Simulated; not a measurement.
Reaction (ligand exchange at the Al–C bond): `CC1=[C]([AlH2])C1` + `OC=S` → `[AlH2][O]C=S` + `CC1=CC1`

Calculated with an electronic-structure code (gas phase, PBE0-D4/def2-TZVP geometries, no zero-point term in ΔE). CCSD(T)/CBS adds triple-zeta CCSD(T) − MP2 to the extrapolated MP2 energy (def2 sets, frozen cores). This one scheme is used for every species. Functionals use def2-TZVPP. B3LYP here is the variant with VWN-RPA as its local correlation; programs differ in this. Each species was taken in one conformer, which may not be the lowest.

```csv
level,ΔE (kJ/mol),difference from CCSD(T)/CBS
PBE-D4,-81.8,12.4
r2SCAN-D4,-88.4,5.8
PBE0-D4,-86.1,8.1
B3LYP-D4,-94.2,0.0
ωB97X-V,-93.8,0.4
ωB97M-V,-93.0,1.2
B2PLYP,-96.2,-2.0
PBE,-82.8,11.4
r2SCAN,-88.8,5.4
PBE0,-87.0,7.2
B3LYP,-95.6,-1.4
HF/def2-TZVPP,-105.1,-10.9
MP2/def2-TZVPP,-93.5,0.7
SCS-MP2/def2-TZVPP,-96.1,-1.9
CCSD/def2-TZVPP,-96.5,-2.3
CCSD(T)/def2-TZVPP,-93.6,0.6
HF/def2-QZVPP,-106.4,-12.2
MP2/def2-QZVPP,-94.3,-0.1
SCS-MP2/def2-QZVPP,-96.8,-2.6
HF/CBS(def2),-106.6,-12.4
MP2/CBS(def2),-94.1,0.1
CCSD/CBS(def2),-97.1,-2.9
CCSD(T)/CBS,-94.2,0
```

Largest T1 diagnostic among the species: 0.018.

In def2-TZVPP, CCSD(T) changes the Hartree–Fock value by +11.4 kJ/mol (the triples alone add +2.9 kJ/mol) and MP2 changes it by +11.5 kJ/mol. From PBE to PBE0 (25 % exact exchange), in def2-TZVPP and without D4, ΔE moves by −4.2 kJ/mol.

CCSD(T)/CBS has its own doubt, a few kJ/mol and more with outer-core shells, so smaller differences from it don't rank the levels.

Wall-clock times of runs on species here (5 to 12 atoms): PBE-D4/def2-TZVPP single point (4 runs), 0.95 to 2.1 s each on 2 to 4 threads; B97M-V/def2-TZVPP single point (3 runs), 2.8 to 4.4 s each on 2 to 4 threads; PBE0-D4/def2-TZVP relaxation (4 runs), 7 to 13 s each on 2 to 4 threads; CCSD(T)/def2-QZVPP single point, 38 s on 2 threads. They ran on various AMD EPYC, Arm Neoverse and Intel Xeon processors. The hosts were shared with other jobs. The program was a development build.
